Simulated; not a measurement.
Computed with an electronic-structure code on PBE0-D4/def2-TZVP structures; ΔE is electronic, products minus reactants. CCSD(T)/CBS adds triple-zeta CCSD(T) − MP2 to the extrapolated MP2 energy (def2 sets, frozen cores). DFT in def2-TZVPP. B3LYP here is the variant with VWN-RPA as its local correlation; programs differ in this. For Ge outer-core shells are correlated without core-valence functions, which leaves a few kJ/mol of doubt a bond. Scalar relativity is left out up to krypton. Each species was taken in one conformer, which may not be the lowest.

`F[B](Cl)[GeH3]` + `O[SiH]([SiH3])CCl` → `O[SiH]([SiH3])[GeH3]` + `FB(Cl)CCl`  (redistribution)

```json
{"level": "r2SCAN-D4", "ΔE (kJ/mol)": "-26.3", "difference from CCSD(T)/CBS": "-4.9"}
{"level": "B3LYP-D4", "ΔE (kJ/mol)": "-26.0", "difference from CCSD(T)/CBS": "-4.6"}
{"level": "ωB97M-V", "ΔE (kJ/mol)": "-22.4", "difference from CCSD(T)/CBS": "-1.0"}
{"level": "B2PLYP", "ΔE (kJ/mol)": "-24.0", "difference from CCSD(T)/CBS": "-2.6"}
{"level": "PBE", "ΔE (kJ/mol)": "-27.4", "difference from CCSD(T)/CBS": "-6.0"}
{"level": "r2SCAN", "ΔE (kJ/mol)": "-26.3", "difference from CCSD(T)/CBS": "-4.9"}
{"level": "PBE0", "ΔE (kJ/mol)": "-28.0", "difference from CCSD(T)/CBS": "-6.6"}
{"level": "B3LYP", "ΔE (kJ/mol)": "-25.9", "difference from CCSD(T)/CBS": "-4.5"}
{"level": "HF/def2-TZVPP", "ΔE (kJ/mol)": "-25.8", "difference from CCSD(T)/CBS": "-4.4"}
{"level": "MP2/def2-TZVPP", "ΔE (kJ/mol)": "-22.4", "difference from CCSD(T)/CBS": "-1.0"}
{"level": "SCS-MP2/def2-TZVPP", "ΔE (kJ/mol)": "-22.0", "difference from CCSD(T)/CBS": "-0.6"}
{"level": "CCSD(T)/def2-TZVPP", "ΔE (kJ/mol)": "-23.2", "difference from CCSD(T)/CBS": "-1.8"}
{"level": "HF/def2-QZVPP", "ΔE (kJ/mol)": "-25.5", "difference from CCSD(T)/CBS": "-4.1"}
{"level": "SCS-MP2/def2-QZVPP", "ΔE (kJ/mol)": "-20.9", "difference from CCSD(T)/CBS": "0.5"}
{"level": "HF/CBS(def2)", "ΔE (kJ/mol)": "-25.5", "difference from CCSD(T)/CBS": "-4.1"}
{"level": "MP2/CBS(def2)", "ΔE (kJ/mol)": "-20.6", "difference from CCSD(T)/CBS": "0.8"}
{"level": "CCSD(T)/CBS", "ΔE (kJ/mol)": "-21.4", "difference from CCSD(T)/CBS": "0"}
```

Largest T1 diagnostic among the species: 0.013.

CCSD(T)/CBS has its own doubt, a few kJ/mol and more with outer-core shells, so smaller differences from it don't rank the levels.

Wall-clock times of runs on species here (7 to 12 atoms): PBE0-D4/def2-TZVPP single point (4 runs), 2.9 to 8.1 s each on 2 to 4 threads; B3LYP-D4/def2-TZVPP single point (4 runs), 4.4 to 8 s each on 2 to 4 threads; B97M-V/def2-TZVPP single point (2 runs), 7.5 to 13 s each on 2 threads; MP2/def2-QZVPP single point (4 runs), 18 to 32 s each on 2 to 4 threads; PBE0-D4/def2-TZVP relaxation (4 runs), 22 to 53 s each on 2 to 4 threads; CCSD(T)/def2-TZVPP single point (4 runs), 80 s to 4.6 min each on 2 to 4 threads. The processor was Arm Neoverse V1 (where recorded). Some hosts were shared, so the times are rough. The program was a development build.
